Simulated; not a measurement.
Which is lower?

The two ends of one reaction step of CH10N2Si, closed shell (PBE0-D4/def2-TZVP).

A:

```
14
angstrom
Si -0.2825 0.1763 1.1981
N 0.2943 -0.6106 -0.2141
C -0.0163 -0.1961 -1.5632
H 0.0778 1.6131 1.0766
H 0.4084 -0.5328 2.3049
N -1.9612 0.2092 1.5531
H 2.7798 0.2788 -0.5564
H 3.4380 0.5088 -0.8300
H 0.5844 -1.5725 -0.1390
H -0.9170 -0.6715 -1.9725
H 0.8153 -0.4027 -2.2441
H -0.1813 0.8849 -1.5825
H -2.5556 0.9362 1.1923
H -2.4841 -0.6211 1.7769
```

B:

```xyz
14
angstrom
Si 0.2217 1.4748 1.8044
N 0.0947 -1.5340 -0.9302
C 0.1547 -0.5082 -1.9634
H -0.4883 2.6235 2.4302
H 1.2535 1.0243 2.7913
N -0.9232 0.3065 1.3026
H 1.0051 -1.9522 -0.7861
H 0.9618 1.9400 0.5992
H -0.5306 -2.2813 -1.2040
H -0.8311 -0.0534 -2.0755
H 0.4826 -0.8678 -2.9472
H 0.8361 0.2833 -1.6461
H -1.6138 -0.0228 1.9577
H -0.6227 -0.4330 0.6672
```

Program: an electronic-structure code. Basis: def2-TZVPP. Cores are frozen in the correlated methods. B3LYP uses VWN-RPA correlation.

Q: Which structure is lower at CCSD(T), and by how much? (To be estimated.)

A: By the calculation: A, by 23.3 kJ/mol (electronic energy, against the other). By their contacts, A is a complex of CH₈N₂Si ([CH3][NH][SiH2][NH2]) + H₂ and B is a complex of SiNH₅ ([NH2][SiH3]) + CH₅N ([CH3][NH2]).

All methods give the same order:

```json
{"method": "SPW92", "E(B) − E(A) (kJ/mol)": "21.4"}
{"method": "PBE-D4", "E(B) − E(A) (kJ/mol)": "21.1"}
{"method": "BLYP-D4", "E(B) − E(A) (kJ/mol)": "25.8"}
{"method": "r2SCAN-D4", "E(B) − E(A) (kJ/mol)": "26.5"}
{"method": "B97M-V", "E(B) − E(A) (kJ/mol)": "20.8"}
{"method": "PBE0-D4", "E(B) − E(A) (kJ/mol)": "20.4"}
{"method": "B3LYP-D4", "E(B) − E(A) (kJ/mol)": "24.1"}
{"method": "r2SCAN0-D4", "E(B) − E(A) (kJ/mol)": "25.0"}
{"method": "BHLYP-D4", "E(B) − E(A) (kJ/mol)": "23.1"}
{"method": "CAM-B3LYP-D4", "E(B) − E(A) (kJ/mol)": "23.3"}
{"method": "wB97X-V", "E(B) − E(A) (kJ/mol)": "23.1"}
{"method": "wB97M-V", "E(B) − E(A) (kJ/mol)": "26.3"}
{"method": "B2PLYP", "E(B) − E(A) (kJ/mol)": "23.1"}
{"method": "PBE-QIDH", "E(B) − E(A) (kJ/mol)": "23.4"}
{"method": "RPA on PBE", "E(B) − E(A) (kJ/mol)": "19.9"}
{"method": "HF", "E(B) − E(A) (kJ/mol)": "15.2"}
{"method": "MP2", "E(B) − E(A) (kJ/mol)": "30.6"}
{"method": "CCSD", "E(B) − E(A) (kJ/mol)": "21.2"}
{"method": "CCSD(T)", "E(B) − E(A) (kJ/mol)": "23.3"}
```

T1 diagnostic: at most 0.010.

Labels in which every atom is bracketed show which atoms are joined, not bond orders.

For scale, one of the runs: CCSD(T)/def2-TZVPP, 275 basis functions, launched by `dft run in.yaml --threads 8 --pin off --events-out ev --progress --plain --max-ram 19148MiB`. Hardware: 8 CPU threads of an Arm Neoverse V2, shared host. Wall time 81 s; peak host memory 7.5 GiB.
